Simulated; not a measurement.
Cu(IH)(SH) (C3H5CuN2S), relaxed as a singlet with RKS r2SCAN-D4/def2-SVP, starting from the GFN2-xTB geometry. Force threshold 0.02 eV/Å.

Start:

```tsv
atom	x (Å)	y (Å)	z (Å)
Cu1	-0.750	-0.577	1.906
C2	-0.077	0.016	0.214
N3	1.206	0.248	-0.134
C4	1.308	0.667	-1.432
C5	0.048	0.702	-1.924
N6	-0.775	0.302	-0.906
H7	1.984	0.129	0.496
H8	2.245	0.902	-1.893
H9	-0.319	0.971	-2.892
H10	-1.778	0.231	-0.971
S11	-1.516	-1.145	3.885
H12	-1.575	-2.446	3.650
```

Q: Estimate the energy that the relaxation releases and the steps that it takes.

A: 2.8 kcal/mol, in 27 steps; 73 s on 4 threads of Arm Neoverse V2 on a shared host. The force fell under the threshold at step 5, but the optimiser went on and released 0.028 eV more. No frequencies were taken in this run, so the end may be a saddle point.

Q: Does the start keep its bonding?

A: By distances, no bond broke or formed. The bond that changes most is Cu1–S11, from 2.20 to 2.14 Å (atoms count from 1).

Q: Predict the relaxed structure.

A: 
```xyz
12

Cu   -0.5108   -0.7724    1.9192
C     0.0132   -0.0864    0.2683
N     1.2544    0.3236   -0.1260
C     1.2837    0.7797   -1.4312
C     0.0096    0.6556   -1.9002
N    -0.7307    0.1329   -0.8554
H     2.0540    0.2883    0.4953
H     2.1870    1.1459   -1.9118
H    -0.4185    0.8926   -2.8706
H    -1.7216   -0.0750   -0.8932
S    -1.0630   -1.5581    3.8359
H    -2.3573   -1.7268    3.4697
```
Bond lengths: 4 × C–N 1.37 to 1.38 Å; 1 × C–Cu 1.86 Å; 1 × C–C 1.36 Å; 1 × Cu–S 2.14 Å; 2 × C–H 1.09 Å; 2 × H–N 1.01 Å; 1 × H–S 1.36 Å.
